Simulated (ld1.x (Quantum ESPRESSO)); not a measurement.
## Pseudopotential generation for francium (Fr): TM semilocal, PBEsol, scalar-relativistic.

Fr, norm-conserving Troullier–Martins (semilocal form), made with ld1.x (Quantum ESPRESSO) 7.5 (PBEsol, scalar-relativistic). Core [Xe] 4f14 5d10, reference 6s2 6p6 7s1 7p0. Waves: 6s (bound): rc 2.30 bohr; 6p (bound): rc 2.00 bohr; 6d channel at -0.2 Ry: rc 2.50 bohr. Local part: the d channel. Core correction: a·sin(br)/r model core inside 1.70 bohr.

Occupied shells without a wave of their own: 7s. They enter only through the test configuration that unscreens the potential, and ld1.x also counts them in the model core charge.

All-electron outer shells of the reference configuration (PBEsol, scalar-relativistic, ld1.x):

```
shell  level (eV)  outermost node (bohr)  outermost maximum (bohr)
   5d      -57.61                   0.47                      0.90
   6s      -28.53                   0.88                      1.58
   6p      -12.24                   1.01                      1.93
   7s       -2.17                   2.12                      4.58
   7p       -0.58                   2.81                      6.92
```

(1) Does the generator finish with these settings?

## Answers

(1) No. ld1.x (Quantum ESPRESSO) 7.5 stopped with "run_pseudo: Errors in PS-KS equation": the pseudo-atom solver did not find the valence states with the expected number of nodes, which is the usual sign of a ghost state. Before that it printed "Warning: n=2, l=0 expected 1 nodes, found 0".

Time and hardware: the run behind this lasted 0.45 s of wall time on one thread (processor not recorded).
